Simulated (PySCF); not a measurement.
C₃H₇FOSi.
Geometry (GFN2-xTB, Å), atoms numbered from 1 in this order:
```
atom  x, y, z in Å
F1     0.0352   -1.0149   -1.8237
C2     0.0712   -1.0581   -0.4323
C3    -1.1003   -0.2625    0.1305
C4    -0.6592    1.2017    0.1845
O5     0.6954    1.2606    0.5792
Si6    1.5860   -0.0533    0.2062
H7     0.0029   -2.1171   -0.1769
H8    -1.9974   -0.3796   -0.4774
H9    -1.3008   -0.6188    1.1416
H10   -0.7572    1.6638   -0.8031
H11   -1.2420    1.7797    0.9058
H12    2.5149    0.2059   -0.8829
H13    2.1469   -0.6069    1.4307
```

Probes without a nucleus sit at each ring's centroid and 1 Å off its mean plane on both sides; NICS is minus the shielding there, NICSzz its component along the normal. Level: GIAO PBE0/pcSseg-1 (PySCF, non-relativistic, gas phase) on the GFN2-xTB geometry, one conformer.

Ring bond lengths (Å), with Mayer bond orders in brackets: C2–C3 1.524 (1.01), C3–C4 1.530 (1.02), C4–O5 1.412 (0.88), O5–Si6 1.630 (1.01), Si6–C2 1.927 (0.85).

Problem. Give the NICS values of each ring in ppm.

Solution. 
| ring | type | NICS(0) | NICS(1), two faces | NICS(1)zz, two faces | rms pucker (Å) | centre to ring atoms, mean (Å) |
| --- | --- | --- | --- | --- | --- | --- |
| C2–C3–C4–O5–Si6 | 5-membered ring with O and Si; formal bonds all single | -4.8 | -4.1 / -1.7 | -5.7 / -2.8 | 0.15 | 1.35 |

Problem. What can be read from them?

Solution. 
- C2–C3–C4–O5–Si6: mean NICS(1)zz -4.3 ppm, shielded. C2, C3, C4, Si6 have four or more neighbours, so the value isn't read as a sign of a π ring current.

Problem. At the first NICS(1) probe listed for ring C2–C3–C4–O5–Si6, 1 Å off the ring, what do the in-plane components average?

Solution. The isotropic value is a third of the trace: (3 × -4.1 − (-5.7))/2 = -3.3 ppm.

Problem. How shielded are the nuclei of the rings and their hydrogens (means over atoms taken as equivalent)?

Solution. 
```
atoms                 environment  σ isotropic (ppm)  principal values of the symmetric part, first atom (ppm)
   C2              sp3 C–F carbon               93.8                                         54.7, 78.8, 147.8
   C3             ring CH2 carbon              147.6                                       135.3, 148.9, 158.7
   C4  sp3 carbon bound to oxygen              115.8                                        71.8, 107.1, 168.4
   O5          silyl ether oxygen              310.6                                       254.1, 299.6, 378.1
  Si6        oxygen-bound silicon              351.1                                       299.9, 333.0, 420.5
   H7            methine hydrogen              26.47                                          22.5, 26.6, 30.3
   H8          methylene hydrogen              29.44                                          26.1, 27.0, 35.2
   H9          methylene hydrogen              29.99                                          25.4, 27.9, 36.7
  H10          methylene hydrogen              27.38                                          22.7, 26.3, 33.1
  H11          methylene hydrogen              27.24                                          22.2, 26.4, 33.0
  H12               Si–H hydrogen              26.66                                          23.5, 24.3, 32.1
  H13               Si–H hydrogen              26.72                                          23.1, 24.3, 32.7
```

Hardware: one thread of an Arm Neoverse V1, no GPU (shared host). Cost: 14 s, 0.70 GiB resident at most. This is the whole shielding run at PBE0/pcSseg-1, SCF included.
